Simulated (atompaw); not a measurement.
# PBEsol PAW (atompaw) dataset for holmium, scalar-relativistic all-electron reference.

holmium, PAW, made with atompaw 4.2.0.5 (PBEsol, scalar-relativistic). Core [Kr] 4d10, reference 4f11 5s2 5p6 5d0 6s1 6p0 (charge +1). Waves: 5s (bound): rc 1.75 bohr; 6s (bound): rc 2.95 bohr; 5p (bound): rc 2.45 bohr; 6p (bound, empty): rc 2.45 bohr; 5d (bound, empty): rc 2.95 bohr; 5d channel at 2.05 Ry: rc 2.95 bohr; 4f (bound): rc 1.00 bohr; 4f channel at -0.15 Ry: rc 2.68 bohr. Local part: bessel scheme, radius 2.20 bohr. Core correction: smooth core density matched at 2.50 bohr. Augmentation charge: sinc compensation charge, radius 2.95 bohr; PAW radius 2.95 bohr; waves and projectors: custom polynom2 7 10 vanderbiltortho.

All-electron outer shells of the reference configuration (PBEsol, scalar-relativistic, ld1.x):

```csv
shell,level (eV),outermost node (bohr),outermost maximum (bohr)
4p,-309.17,0.27,0.51
4d,-165.54,0.25,0.53
5s,-57.01,0.61,1.13
5p,-32.47,0.66,1.29
4f,-9.70,–,0.53
6s,-8.94,1.54,3.18
5d,-6.78,0.75,1.98
6p,-5.41,1.86,4.14
```

(1) Is the overlap operator S = 1 + Σ q|β⟩⟨β| positive definite (Bessel basis up to 400 Ry)?

A Bessel basis up to 400 Ry misses an occupied level by 0.64 Ry, so cutoffs and ghosts were not judged.

Results:

(1) Yes: its lowest eigenvalue is 0.38 (s channel).

The atompaw run behind this took 26 s on one thread (processor not recorded).
